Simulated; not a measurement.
All-electron atom: Zn3+ in [Ne] 3s1.5 3p6 3d9 4d0.5 (fractional occupations, a model configuration).

All-electron calculation, scalar-relativistic Kohn-Sham, BLYP, spin-polarised, spherical densities, point nucleus; open shells are filled with parallel spins first. Program: a radial shooting solver on a logarithmic mesh with Libxc functionals.

Energy parts (Ry):
part                       energy
total                 -3581.95798
kinetic                3639.28507
electron-nucleus      -8535.74000
Hartree                1455.18719
exchange-correlation   -140.69024

Orbitals (lengths in bohr, moments of r in powers of bohr; r(max) is where P^2 peaks; r(90%) holds 90 % of the orbital's charge):
[
 {"orbital": "1s up", "occ.": "1", "eigenvalue (Ry)": "-704.2091", "r(90%)": "0.0899", "<r^2>": "0.003404", "r(max)": "0.03291"},
 {"orbital": "1s down", "occ.": "1", "eigenvalue (Ry)": "-704.1819", "r(90%)": "0.0899", "<r^2>": "0.003404", "r(max)": "0.03291"},
 {"orbital": "2s up", "occ.": "1", "eigenvalue (Ry)": "-88.94143", "r(90%)": "0.350", "<r^2>": "0.06038", "r(max)": "0.1893"},
 {"orbital": "2s down", "occ.": "1", "eigenvalue (Ry)": "-88.86454", "r(90%)": "0.350", "<r^2>": "0.06033", "r(max)": "0.1892"},
 {"orbital": "2p up", "occ.": "3", "eigenvalue (Ry)": "-77.62099", "r(90%)": "0.324", "<r^2>": "0.04820", "r(max)": "0.1520"},
 {"orbital": "2p down", "occ.": "3", "eigenvalue (Ry)": "-77.55692", "r(90%)": "0.324", "<r^2>": "0.04815", "r(max)": "0.1520"},
 {"orbital": "3s up", "occ.": "1", "eigenvalue (Ry)": "-13.17625", "r(90%)": "1.01", "<r^2>": "0.5238", "r(max)": "0.5859"},
 {"orbital": "3s down", "occ.": "0.5", "eigenvalue (Ry)": "-13.01192", "r(90%)": "1.01", "<r^2>": "0.5264", "r(max)": "0.5864"},
 {"orbital": "3p up", "occ.": "3", "eigenvalue (Ry)": "-9.78867", "r(90%)": "1.08", "<r^2>": "0.5766", "r(max)": "0.5886"},
 {"orbital": "3p down", "occ.": "3", "eigenvalue (Ry)": "-9.63110", "r(90%)": "1.08", "<r^2>": "0.5810", "r(max)": "0.5893"},
 {"orbital": "3d up", "occ.": "5", "eigenvalue (Ry)": "-4.28864", "r(90%)": "1.33", "<r^2>": "0.7933", "r(max)": "0.5525"},
 {"orbital": "3d down", "occ.": "4", "eigenvalue (Ry)": "-4.14791", "r(90%)": "1.36", "<r^2>": "0.8155", "r(max)": "0.5544"},
 {"orbital": "4d up", "occ.": "0.5", "eigenvalue (Ry)": "-1.28703", "r(90%)": "4.68", "<r^2>": "11.40", "r(max)": "2.813"}
]

The highest occupied level is 4d up at -17.511 eV. Summed over all electrons, <r^2> = 17.61 bohr^2, which gives a Langevin (diamagnetic) susceptibility term of -13.9 x 10^-6 cm^3/mol. The density falls to 0.001 e/bohr^3 at r = 3.54 bohr. Spin moment in Bohr magnetons: 2.

Run time: the calculation behind this took 0.24 s on one thread (processor not recorded).
